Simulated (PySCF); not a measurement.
Can point charges reproduce the dipole moment of `[O+]#[C-]->[Cu][N]=C=S`?

Coordinates (PBE0-D3(BJ)/def2-SVP, Å) and charges (e) from the PBE0/pcSseg-1 (pcSseg-2 on Cu) density (PySCF):

| atom | x | y | z | Mulliken | IAO | Hirshfeld | ESP-fitted |
| --- | --- | --- | --- | --- | --- | --- | --- |
| Cu1 | 0.007 | -0.011 | 0.761 | +0.4317 | +0.7277 | +0.3609 | +0.2761 |
| C2 | -0.001 | -0.021 | 2.568 | +0.2969 | +0.1378 | +0.1389 | +0.2610 |
| O3 | -0.005 | -0.035 | 3.697 | -0.1309 | -0.1464 | -0.0398 | -0.1003 |
| N4 | 0.017 | -0.008 | -1.040 | -0.6753 | -0.6193 | -0.3097 | -0.2305 |
| C5 | 0.020 | -0.010 | -2.231 | +0.2065 | +0.0507 | +0.0411 | -0.0261 |
| S6 | 0.025 | -0.012 | -3.823 | -0.1288 | -0.1505 | -0.1915 | -0.1802 |

Q: Compute μ = Σ q r for each scheme (1 e·Å = 4.803 D) and compare with the dipole of the full density.

A: The full density gives (-0.03, 0.00, 7.13) D, 7.13 D in size; dipole vectors point from the negative to the positive end.

| scheme | μx | μy | μz | size (D) | share of the full size (%) | angle to the full dipole (°) |
| --- | --- | --- | --- | --- | --- | --- |
| Mulliken | -0.03 | -0.01 | 6.44 | 6.44 | 90 | 0 |
| IAO | -0.04 | 0.00 | 7.07 | 7.07 | 99 | 0 |
| Hirshfeld | -0.03 | -0.01 | 6.95 | 6.95 | 97 | 0 |
| ESP-fitted | -0.03 | 0.00 | 7.19 | 7.19 | 101 | 0 |

Q: Which set comes closest?

A: Length of the difference vector: IAO 0.06 D, ESP-fitted 0.06 D, Hirshfeld 0.18 D, Mulliken 0.69 D. Closest: IAO and ESP-fitted. ESP charges are fitted to the potential around the molecule, whose slowest-falling term is the dipole's. 

Q: What is left for the Hirshfeld atoms' own dipoles?

A: The Hirshfeld atoms' densities add up to the full density, so μ = Σ q r + Σ (atomic dipoles). The atomic dipoles sum to (-0.03, 0.00, 7.13) − (-0.03, -0.01, 6.95) = (0.00, 0.01, 0.18) D, 0.18 D in size.

Q: With the origin at the mean of the coordinates, (0.011, -0.016, -0.012) Å, which are the largest single terms, by size, of the Hirshfeld dipole along the direction of the full one?

A: S6 +3.51, C2 +1.72, N4 +1.53, Cu1 +1.34, O3 -0.71 D; all 6 atoms together +6.95 D. The single terms depend on the origin, their sum doesn't.

Q: Give the size of the full dipole in other units.

A: 7.13 D = 2.805 au = 1.484 e·Å = 23.78 × 10⁻³⁰ C·m.

Geometry: PBE0-D3(BJ)/def2-SVP; no solvent, vibrations or thermal averaging.

The run behind these numbers computed NMR shieldings as well. Hardware: an AMD EPYC with one thread (shared host). Cost: 62 s wall, 54 s CPU (grids of density and orbitals included), 0.96 GiB resident at most.
